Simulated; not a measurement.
Reactions of CH$_{4}$F$_{2}$GeO (`O[C](F)(F)[GeH3]`).

Program: an electronic-structure code. Geometries: PBE0-D4/def2-TZVP. ΔE: electronic, gas phase. CBS: MP2 limit from def2 TZ/QZ plus the TZ coupled-cluster correction, frozen cores. This one scheme is used for every species. Functionals use def2-TZVPP. B3LYP here is the variant with VWN-RPA as its local correlation; programs differ in this. For Ga, Ge outer-core shells are correlated without core-valence functions, which leaves a few kJ/mol of doubt a bond. Scalar relativity is left out up to krypton. One conformer a species, not always the lowest.

```json
{"reaction": "`O[C](F)(F)[GeH3]` + `F[SiH2][SiH3]` → `F[SiH2][GeH3]` + `OC(F)(F)[SiH3]`", "B3LYP-D4 (kJ/mol)": "-36", "CCSD(T)/CBS(def2) (kJ/mol)": "-35"}
{"reaction": "`O[C](F)(F)[GeH3]` + `C=C[SiH3]` → `C=[C]([SiH3])[GeH3]` + `OC(F)F`", "B3LYP-D4 (kJ/mol)": "-41", "CCSD(T)/CBS(def2) (kJ/mol)": "-47"}
{"reaction": "`O[C](F)(F)[GeH3]` + `Cl[SiH]1CN1` → `[GeH3][SiH]1CN1` + `OC(F)(F)Cl`", "B3LYP-D4 (kJ/mol)": "103", "CCSD(T)/CBS(def2) (kJ/mol)": "104"}
{"reaction": "`O[C](F)(F)[GeH3]` + H₂ → `F[CH](F)[GeH3]` + H₂O", "B3LYP-D4 (kJ/mol)": "-43", "CCSD(T)/CBS(def2) (kJ/mol)": "-49"}
{"reaction": "`O[C](F)(F)[GeH3]` + `S[SiH2]Cl` → `Cl[SiH2][S][GeH3]` + `OC(F)F`", "B3LYP-D4 (kJ/mol)": "-97", "CCSD(T)/CBS(def2) (kJ/mol)": "-101"}
{"reaction": "`O[C](F)(F)[GeH3]` + `[F][Ga]([Cl])[Cl]` → `[F][Ga]([Cl])[GeH3]` + `OC(F)(F)Cl`", "B3LYP-D4 (kJ/mol)": "69", "CCSD(T)/CBS(def2) (kJ/mol)": "74"}
{"reaction": "`O[C](F)(F)[GeH3]` + `N[SiH3]` → `[SiH3][NH][GeH3]` + `OC(F)F`", "B3LYP-D4 (kJ/mol)": "-58", "CCSD(T)/CBS(def2) (kJ/mol)": "-61"}
{"reaction": "`O[C](F)(F)[GeH3]` + `O[SiH](Cl)Cl` → `Cl[SiH](Cl)[O][GeH3]` + `OC(F)F`", "B3LYP-D4 (kJ/mol)": "-96", "CCSD(T)/CBS(def2) (kJ/mol)": "-94"}
{"reaction": "`O[C](F)(F)[GeH3]` + `F[SiH](F)S` → `F[SiH](F)[S][GeH3]` + `OC(F)F`", "B3LYP-D4 (kJ/mol)": "-105", "CCSD(T)/CBS(def2) (kJ/mol)": "-106"}
{"reaction": "`O[C](F)(F)[GeH3]` + NH₃ → `NC(O)(F)F` + GeH₄", "B3LYP-D4 (kJ/mol)": "-24", "CCSD(T)/CBS(def2) (kJ/mol)": "-22"}
```

Largest T1 diagnostic: 0.013, for `[F][Ga]([Cl])[GeH3]`.

Wall times of runs on species here (2 to 12 atoms): PBE0-D4/def2-TZVPP single point (26 runs), 0.05 to 8.5 s each on 2 to 4 threads; B3LYP-D4/def2-TZVPP single point (26 runs), 0.1 to 9 s each on 2 to 4 threads; PBE0-D4/def2-TZVP relaxation (26 runs), 0.15 to 93 s each on 2 to 4 threads; CCSD(T)/def2-TZVPP single point (26 runs), 0.1 s to 3.6 min each on 2 to 4 threads, plus one NVIDIA H100 GPU for 2 of the runs; PBE0-D4/def2-TZVP vibrational analysis (20 runs), 0.15 s to 2.8 min each on 2 to 4 threads. They ran on various AMD EPYC, Arm Neoverse and Intel Xeon processors (where recorded). Some hosts and some GPUs were shared with other jobs. The program was a development build.
